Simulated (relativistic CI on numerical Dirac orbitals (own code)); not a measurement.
**Ra38+: computed level list**

These numbers are calculated, not measured: Dirac-Coulomb-Breit CI, KLI orbitals optimised for each configuration, QED by a radiative potential, unscaled Slater integrals (own radial code, finite nucleus).

Configurations in the expansion (outside the closed core [Ar] 3d10): 4s2 4p6 4d10 4f4, 4s2 4p6 4d10 4f3 5s, 4s2 4p5 4d10 4f5, 4s2 4p6 4d10 4f2 5s2, 4s2 4p6 4d10 4f2 5s 5p, 4s 4p6 4d10 4f5, 4s2 4p6 4d10 4f3 5d, 4s2 4p6 4d10 4f2 5p2, 4s2 4p6 4d9 4f3 5s2, 4s2 4p6 4d10 4f3 6s. Levels of other configurations are missing.

The lowest level is 4s2 4p6 4d10 4f4 5I_4, with 56 % of that term; Hund's rules for 4s2 4p6 4d10 4f4 give 5I with J = 4, in agreement.

```
No.     Configuration  Term   J  E (cm⁻¹)   %  Next component (%)  Landé g
  1  4s2 4p6 4d10 4f4    5I   4         0  56               32 3H    0.714
  2  4s2 4p6 4d10 4f4    3F   2     47122  33               19 3D    0.879
  3  4s2 4p6 4d10 4f4    5I   5     60235  79               18 3H    0.925
  4  4s2 4p6 4d10 4f4    5I   6     91492  54               31 3K    0.998
  5  4s2 4p6 4d10 4f4    5I   4     91771  26               24 3G    0.978
  6  4s2 4p6 4d10 4f4    5F   1     97428  67               29 3D    0.204
  7  4s2 4p6 4d10 4f4    3K   7    103741  38               27 3L    1.018
  8  4s2 4p6 4d10 4f4    3G   3    109463  38               36 5F    1.008
  9  4s2 4p6 4d10 4f4    3K   8    111504  28               24 3M    1.031
 10  4s2 4p6 4d10 4f4    5G   2    112716  45               15 5F    0.724
 11  4s2 4p6 4d10 4f4    5G   3    117759  45               23 3F    1.027
 12  4s2 4p6 4d10 4f4    5S   2    122492  32               29 3P    1.428
 13  4s2 4p6 4d10 4f4    3P   0    132490  52               41 5D         
 14  4s2 4p6 4d10 4f4    3G   5    138578  28               18 3I    1.103
 15  4s2 4p6 4d10 4f4    3K   6    150710  49               39 5I    0.958
 16  4s2 4p6 4d10 4f4    5F   4    158273  43               17 3F    1.196
 17  4s2 4p6 4d10 4f4    5I   7    164165  52               42 3L    1.037
 18  4s2 4p6 4d10 4f4    3M   8    174576  40               39 5I    1.070
 19  4s2 4p6 4d10 4f4    5G   4    183902  51               22 3H    1.015
 20  4s2 4p6 4d10 4f4    5D   1    184068  72               27 3P    1.489
 21  4s2 4p6 4d10 4f4    3F   4    187106  27               24 3H    1.114
 22  4s2 4p6 4d10 4f4    5F   2    188504  43               26 1D    1.108
 23  4s2 4p6 4d10 4f4    3G   3    190944  46               24 5G    0.933
 24  4s2 4p6 4d10 4f4    5G   5    191311  28               18 3H    1.089
 25  4s2 4p6 4d10 4f4    5F   5    194757  43               25 3I    1.167
 26  4s2 4p6 4d10 4f4    3F   2    195075  29               26 5S    1.196
 27  4s2 4p6 4d10 4f4    3H   6    198847  35               30 5G    1.137
 28  4s2 4p6 4d10 4f4    3P   1    199011  63               21 5F    1.028
 29  4s2 4p6 4d10 4f4    5D   3    202920  31               26 3F    1.238
 30  4s2 4p6 4d10 4f4    3M   9    205537  69               31 3L    1.037
 31  4s2 4p6 4d10 4f4    3L   8    206155  65               31 1L    1.008
 32  4s2 4p6 4d10 4f4    3F   4    212532  49               15 1G    1.171
 33  4s2 4p6 4d10 4f4    3P   0    213054  92                8 5D         
 34  4s2 4p6 4d10 4f4    3H   5    213535  48               25 5G    1.074
 35  4s2 4p6 4d10 4f4    5D   2    216337  33               21 3F    1.039
 36  4s2 4p6 4d10 4f4    3I   6    218666  59               29 3H    1.047
 37  4s2 4p6 4d10 4f4    3F   2    221081  30               24 5D    1.024
 38  4s2 4p6 4d10 4f4    3I   7    228019  50               30 1K    1.060
 39  4s2 4p6 4d10 4f4    3H   6    236474  47               30 1I    1.065
 40  4s2 4p6 4d10 4f4    3F   3    237113  35               30 3D    1.147
 41  4s2 4p6 4d10 4f4    3M  10    239971  63               37 1N    1.057
 42  4s2 4p6 4d10 4f4    3K   7    244843  59               22 5I    1.026
 43  4s2 4p6 4d10 4f4    3H   4    246877  30               23 3G    1.057
 44  4s2 4p6 4d10 4f4    3K   6    251311  42               39 5G    1.071
 45  4s2 4p6 4d10 4f4    3H   4    251968  47               13 3F    1.002
 46  4s2 4p6 4d10 4f4    5I   8    254062  38               27 3M    1.074
 47  4s2 4p6 4d10 4f4    3H   5    259763  58               21 3G    1.073
 48  4s2 4p6 4d10 4f4    3G   4    260661  50               13 3H    1.076
 49  4s2 4p6 4d10 4f4    3F   3    261422  43               32 3G    1.013
 50  4s2 4p6 4d10 4f4    3I   5    264270  42               22 1H    1.018
 51  4s2 4p6 4d10 4f4    3F   2    274169  44               20 1D    1.010
 52  4s2 4p6 4d10 4f4    3G   3    275963  34               29 5D    1.084
 53  4s2 4p6 4d10 4f4    1L   8    281673  52               47 3K    1.054
 54  4s2 4p6 4d10 4f4    5D   0    283617  48               30 3P         
 55  4s2 4p6 4d10 4f4    3L   9    286175  69               31 3M    1.075
 56  4s2 4p6 4d10 4f4    3D   1    286887  54               33 3P    0.769
 57  4s2 4p6 4d10 4f4    3K   7    287770  66               32 3I    1.051
 58  4s2 4p6 4d10 4f4    3F   3    289018  50               32 3D    1.149
 59  4s2 4p6 4d10 4f4    3F   2    290089  36               34 3P    1.174
 60  4s2 4p6 4d10 4f4    3G   4    290790  54               19 3H    1.016
 61  4s2 4p6 4d10 4f4    3H   6    291194  51               22 3I    1.088
 62  4s2 4p6 4d10 4f4    3H   5    296736  45               30 3G    1.055
 63  4s2 4p6 4d10 4f4    3G   5    299762  31               24 3I    1.080
 64  4s2 4p6 4d10 4f4    1G   4    301043  33               25 3F    1.044
 65  4s2 4p6 4d10 4f4    3H   6    306784  34               33 3I    1.057
 66  4s2 4p6 4d10 4f4    3F   3    308411  49               26 3D    1.127
 67  4s2 4p6 4d10 4f4    1K   7    313534  49               43 3I    1.052
 68  4s2 4p6 4d10 4f4    1D   2    315963  31               24 3P    1.075
 69  4s2 4p6 4d10 4f4    1N  10    322053  63               37 3M    1.032
 70  4s2 4p6 4d10 4f4    3P   1    322495  60               23 3D    1.267
```

Energies count from the lowest computed level.

The mean weight of the leading LS term, summed over parents, in these 70 levels is 47 %, and that of the leading jj configuration (from the same eigenvectors) 78 %, so jj coupling describes them better and the LS labels are nominal.

At this charge energies of transitions that change n are usually good to better than 1 %, and those within a shell (Δn = 0) to a few per cent. Terms inside the open d or f shell come out 10 to 20 % too wide with unscaled integrals.

LS names give the leading component of a level, which can be under half, so a name can repeat, a term be missing and a line seem to break the LS rules.

Cost: the calculation behind this took 3.8 s of wall time on one thread (processor not recorded).
